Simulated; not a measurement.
Reactions of CH₆GeOSe (`C[O][GeH2][SeH]`).

Isolated molecules relaxed with PBE0-D4/def2-TZVP; ΔE leaves out vibrations. CCSD(T)/CBS is the MP2 limit (def2-TZVPP, def2-QZVPP) plus CCSD(T) − MP2 in def2-TZVPP, frozen cores. This one scheme is used for every species. DFT in def2-TZVPP. Elements past krypton have def2 core potentials. For As, Ga, Ge, In, Mo, Se outer-core shells are correlated without core-valence functions, which leaves a few kJ/mol of doubt a bond. Scalar relativity is left out up to krypton. One conformer a species, not always the lowest.

```json
{"reaction": "`C[O][GeH2][SeH]` + `CC` → `CC[SeH]` + `C[O][GeH3]`", "r2SCAN-D4 (kJ/mol)": "119", "B2PLYP (kJ/mol)": "115", "PBE-D4 (kJ/mol)": "116", "ωB97M-V (kJ/mol)": "115", "CCSD(T)/CBS(def2) (kJ/mol)": "114"}
{"reaction": "`C[O][GeH2][SeH]` + `[CH3][InH][Cl]` → `[CH3][In]([Cl])[SeH]` + `C[O][GeH3]`", "r2SCAN-D4 (kJ/mol)": "-44", "B2PLYP (kJ/mol)": "-48", "PBE-D4 (kJ/mol)": "-41", "ωB97M-V (kJ/mol)": "-43", "CCSD(T)/CBS(def2) (kJ/mol)": "-49"}
{"reaction": "`C[O][GeH2][SeH]` + `[OH][Mo]([OH])([F])([F])([F])[Cl]` → `C[O][Mo]([OH])([F])([F])([F])[Cl]` + `[OH][GeH2][SeH]`", "r2SCAN-D4 (kJ/mol)": "-44", "B2PLYP (kJ/mol)": "-49", "PBE-D4 (kJ/mol)": "-43", "ωB97M-V (kJ/mol)": "-42", "CCSD(T)/CBS(def2) (kJ/mol)": "-50"}
{"reaction": "`C[O][GeH2][SeH]` + `[GaH3]` → `[GaH2][SeH]` + `C[O][GeH3]`", "r2SCAN-D4 (kJ/mol)": "-51", "B2PLYP (kJ/mol)": "-52", "PBE-D4 (kJ/mol)": "-49", "ωB97M-V (kJ/mol)": "-48", "CCSD(T)/CBS(def2) (kJ/mol)": "-53"}
{"reaction": "`C[O][GeH2][SeH]` + `N[AsH]O` → `CN[AsH]O` + `[OH][GeH2][SeH]`", "r2SCAN-D4 (kJ/mol)": "-19", "B2PLYP (kJ/mol)": "-19", "PBE-D4 (kJ/mol)": "-20", "ωB97M-V (kJ/mol)": "-19", "CCSD(T)/CBS(def2) (kJ/mol)": "-21"}
{"reaction": "`C[O][GeH2][SeH]` + `O[SiH]1CN1` → `O[Si]1([SeH])CN1` + `C[O][GeH3]`", "r2SCAN-D4 (kJ/mol)": "10", "B2PLYP (kJ/mol)": "14", "PBE-D4 (kJ/mol)": "10", "ωB97M-V (kJ/mol)": "11", "CCSD(T)/CBS(def2) (kJ/mol)": "11"}
{"reaction": "`C[O][GeH2][SeH]` + `[SiH3][SiH3]` → `[SiH3][SiH2][SeH]` + `C[O][GeH3]`", "r2SCAN-D4 (kJ/mol)": "11", "B2PLYP (kJ/mol)": "12", "PBE-D4 (kJ/mol)": "11", "ωB97M-V (kJ/mol)": "10", "CCSD(T)/CBS(def2) (kJ/mol)": "8"}
```

Largest T1 diagnostic: 0.025, for `[OH][Mo]([OH])([F])([F])([F])[Cl]`, so its coupled-cluster energy is less sure.

Wall-clock times of runs on species here (4 to 12 atoms): PBE-D4/def2-TZVPP single point (17 runs), 0.75 to 16 s each on 2 to 4 threads, plus one NVIDIA H100 GPU for 2 of the runs; B97M-V/def2-TZVPP single point (13 runs), 1.8 to 15 s each on 2 to 4 threads, plus one NVIDIA H100 GPU for one of the runs; PBE0-D4/def2-TZVP relaxation (17 runs), 2.3 s to 4.3 min each on 2 to 4 threads, plus one NVIDIA H100 GPU for 3 of the runs; CCSD(T)/def2-QZVPP single point (2 runs), 29 s to 4.8 min each on 2 threads. They ran on various AMD EPYC and Arm Neoverse processors (where recorded). Some hosts and some GPUs were shared, so the times are rough. The program was a development build.
